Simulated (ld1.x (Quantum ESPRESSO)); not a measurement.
# actinium: what ld1.x (Quantum ESPRESSO) 7.5 does with a changed input

Command:

```bash
ld1.x < Ac.in > Ac.out
```

Input:

```
&input
   title='Ac', zed=89., rel=1, dft='BLYP', iswitch=3, isic=1,
   config='[Rn] 5f-2 6d1 7s2 7p0',
   nld=4, rlderiv=3.60, eminld=-3.0, emaxld=5.0, deld=0.02
 /
 &inputp
   pseudotype=2, tm=.true., lloc=0,
   nlcc=.true., new_core_ps=.true., rcore=2.65,
   file_pseudopw='Ac.UPF', file_wfcaegen='ae.wfc', file_wfcncgen='nc.wfc', file_beta='beta', file_chi='chi'
 /
4
6P  2  1   6.00   0.00  3.30  3.30  0.0
6D  3  2   1.00   0.00  2.70  2.70  0.0
5F  4  3  -2.00  -0.15  2.80  2.80  0.0
7S  1  0   2.00   0.00  3.00  3.00  0.0
 &test
   configts(1)='6p6 6d1 7s2 7p0'
 /
```

This is an input that runs to its end, with one change: self-interaction correction asked for in a generation.

Task: How does the run end?

Result: The program refuses the input: "ld1_readin: SIC available with all-electron only".

```
Program LD1 v.7.5

 %%%%%%%%%%%%%%%%%%%%%%%%%%%%%%%%%%%%%%%%%%%%%%%%%%%%%%%%%%%%%%%%%%%%%%%%%%%%%%
     Error in routine ld1_readin (1):
     SIC available with all-electron only
 %%%%%%%%%%%%%%%%%%%%%%%%%%%%%%%%%%%%%%%%%%%%%%%%%%%%%%%%%%%%%%%%%%%%%%%%%%%%%%

     stopping ...
```
